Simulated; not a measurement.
The numbers below are computed, except where a source is named.
Species: Rn2+. Configuration: [Xe] 4f14 5d10 6s1.5 6p4.5 (fractional occupations, a model configuration).

Level of theory: scalar-relativistic Kohn-Sham, SCAN, spin-polarised, spherical densities, finite nucleus; open shells are filled with parallel spins first (spin-orbit coupling, left out, can overturn this in heavy ions); meta-GGA in the generalised Kohn-Sham scheme; Fermi nuclear charge, rms radius 5.6915 fm (a radial shooting solver on a logarithmic mesh with Libxc functionals).

Energy parts (hartree):
part                       energy
total                 -23549.5588
kinetic                26986.7404
electron-nucleus      -59003.8206
Hartree                 8887.9563
exchange-correlation    -420.4348

Orbitals (lengths in bohr, moments of r in powers of bohr):
orbital  occ.  eigenvalue (hartree)       <r^4>
1s up       1             -3626.637   2.786e-07
1s down     1             -3626.634   2.786e-07
2s up       1             -662.2525  0.00003933
2s down     1             -662.2509  0.00003933
2p up       3             -561.7027  0.00003378
2p down     3             -561.7005  0.00003378
3s up       1             -163.5360    0.001396
3s down     1             -163.5345    0.001396
3p up       3             -134.9632    0.001599
3p down     3             -134.9614    0.001598
3d up       5             -107.4770    0.001233
3d down     5             -107.4748    0.001233
4s up       1             -39.84645     0.02945
4s down     1             -39.84449     0.02945
4p up       3             -30.45127     0.03993
4p down     3             -30.44951     0.03993
4d up       5             -20.07489     0.05223
4d down     5             -20.07209     0.05223
4f up       7              -8.81020     0.07205
4f down     7              -8.80591     0.07203
5s down     1              -8.29412      0.6256
5s up       1              -8.29261      0.6231
5p down     3              -5.55851       1.053
5p up       3              -5.55485       1.055
5d up       5              -2.49293       2.779
5d down     5              -2.48570       2.693
6s up       1              -1.56181       19.78
6s down   0.5              -1.49621       18.98
6p up       3              -0.97487       44.17
6p down   1.5              -0.90464       47.67

The highest occupied level is 6p down at -24.616 eV. The electron density at the nucleus is 4.092e+06 e/bohr^3 (large components only).

Time and hardware: the run behind this needed 0.35 s of wall time on one thread (processor not recorded).
